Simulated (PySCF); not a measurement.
La(II) with different ligands

Computed with PySCF 2.14.0, PBE0, def2-SVP on the ligands, density fitting, scalar-relativistic core potentials, no spin-orbit coupling, vacuum. The metal has lcecp-0-SVP with ECP47. Each complex is relaxed within the symmetry of a template of the same shape. Distances are means of the shortest metal–ligand contacts, charges and spins Mulliken's; removal energies are rigid, with the ligand's formal charge and no counterpoise, so too large; for an anion taken off a cation in vacuum most of it is the attraction of opposite charges, and multiply charged cations can part far more cheaply with an electron moved from ligand to metal. lcecp potentials hold a fixed number of 4f electrons in the core, out of states, spins and gaps. Ligands: MeCN acetonitrile.

| complex | point group | M–first ligand (Å) | charge on M (e) | removal of one first-named ligand (eV) | strongest infrared band, degenerate modes summed (cm⁻¹) | unstable modes (below −25 cm⁻¹) |
| --- | --- | --- | --- | --- | --- | --- |
| [La(H2O)]2+ | C2v | 2.537 | 1.80 | 2.22 | 568 | 0 |
| [La(CO)]2+ | C∞v | 2.992 | 1.86 | 0.91 | 2379 | 0 |

(1) Order these by the energy to remove one first-named ligand, lowest first.
A. [La(HCN)]2+
B. [La(PH3)]2+
C. [La(MeCN)]2+
D. [La(H2CO)]2+
E. [La(NH3)]2+

(2) What else do they give?

One start shape was tried for each, so a minimum needn't be the lowest isomer. Oxidation states forced by the potential, rare, strongly oxidising or of another configuration in reality: [La(H2CO)]2+, [La(HCN)]2+, [La(H2O)]2+, [La(MeCN)]2+, [La(CO)]2+, [La(NH3)]2+, [La(PH3)]2+.

Results:

(1) B (1.74), A (2.21), D (2.38), E (2.41), C (2.85).

(2) 
```tsv
complex	point group	M–first ligand (Å)	charge on M (e)	removal of one first-named ligand (eV)	strongest infrared band, degenerate modes summed (cm⁻¹)	unstable modes (below −25 cm⁻¹)
[La(H2CO)]2+	C2v	2.457	1.78	2.38	1765	0
[La(HCN)]2+	C∞v	2.635	1.80	2.21	2242	0
[La(MeCN)]2+	C3v	2.561	1.75	2.85	–	0
[La(NH3)]2+	C3v	2.699	1.75	2.41	3514	0
[La(PH3)]2+	C3v	3.268	1.70	1.74	–	0
```

Timing: 28 timed runs behind this (inputs of 3 to 7 atoms) took 0.1 to 32 s of wall time each (median 7.4 s), on 2 threads of various AMD EPYC, Arm Neoverse and Intel Xeon processors. The hosts were shared with other jobs.
